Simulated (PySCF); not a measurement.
# How methods differ on the ionisation energy of Sg⁷⁰⁺

Sg⁷⁰⁺ [Kr] → Sg⁷¹⁺ [Ar] 3d10 4s2 4p5 [4p1/2^2 4p3/2^3, M_J = 3/2], as a difference of total energies. Computed with PySCF 2.14 in an uncontracted even-tempered set (15 s from 14 bohr⁻², ratio 2.8; 14 p from 19 bohr⁻², ratio 2.8; 9 d from 33 bohr⁻², ratio 2.8; 4 f from 81 bohr⁻², ratio 3), with the two-component X2C-1e Hamiltonian. Correlated levels: [Ne] frozen; the 70 highest virtual spinors dropped. "Screened" scales the spin-orbit matrix elements by Boettger's factors to mimic the two-electron term; Breit and QED terms are absent.

| method | ionisation energy (eV) |
| --- | --- |
| GHF (screened spin-orbit) | 5396.0 |
| GMP2 (screened spin-orbit) | 5397.5 |

Breit and QED terms and the two-electron picture change are absent.

For comparison: 5410 ± 60 eV (theoretical estimate listed by NIST; NIST Atomic Spectra Database, ionization energies).
